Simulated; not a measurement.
Results of a calculation; reference values are marked as such.
These are the eigenvalues of the occupied orbitals of an atom or ion with whole-number occupations (hartree). Code: a radial shooting solver on a logarithmic mesh with Libxc functionals. Model: non-relativistic Kohn-Sham, PBE, spin-polarised, spherical densities, point nucleus.

| orbital | eigenvalue |
|---|---|
| 1s up | -3864.480 |
| 1s down | -3864.474 |
| 2s up | -676.4760 |
| 2s down | -676.4721 |
| 2p up | -655.0986 |
| 2p down | -655.0932 |
| 3s up | -174.6707 |
| 3s down | -174.6467 |
| 3p up | -164.1692 |
| 3p down | -164.1461 |
| 3d up | -144.5495 |
| 3d down | -144.5316 |
| 4s up | -47.51500 |
| 4s down | -47.50135 |
| 4p up | -42.63217 |
| 4p down | -42.61746 |
| 4d up | -33.52040 |
| 4d down | -33.50365 |
| 4f up | -20.87522 |
| 4f down | -20.85248 |
| 5s up | -13.47074 |
| 5s down | -13.38268 |
| 5p up | -11.54575 |
| 5p down | -11.45299 |
| 5d up | -8.15654 |
| 5d down | -8.05141 |
| 6s up | -4.84441 |
| 6s down | -4.66525 |
| 6p up | -4.19775 |
| 5f up | -4.19691 |

Which element is it, and in what charge state? The configuration may be excited. Open shells, if any, are filled with parallel spins first.

Answer. Z = 94, plutonium, charge +8: Pu8+ in [Hg] 5f3 6p3. The list shows which subshells hold electrons but not how many an open one holds; the 1s level, -3864.5 hartree, gives Z - s = 87.9 by -(Z - s)^2/2, which with screening narrows Z to a few neighbours, and the depths of the outer levels then fix element, charge and occupations together.

Run time: the run behind this took 0.26 s of wall time on one thread (processor not recorded).
